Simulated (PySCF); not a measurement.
Vertical excitations of a molecule C4H4F2O2 from TDA-PBE/def2-SVPD in PySCF, as energy in eV (oscillator strength): 5.07 (0.000), 5.90 (0.013), 5.94 (0.021), 6.28 (0.015), 6.92 (0.010), 7.24 (0.500). Lowest triplet (TDA): 4.65 eV. Coordinates come from a B3LYP-D3(BJ)/def2-SVP optimisation. One conformer was computed; it need not be the lowest.

Question: Which molecule gave these data?
A) O=CCC(=O)C(F)F
B) C=C1OC(C(F)F)O1
C) C=C1OCOC1(F)F
D) CC=C1OC(F)(F)O1

Answer: B, C=C1OC(C(F)F)O1
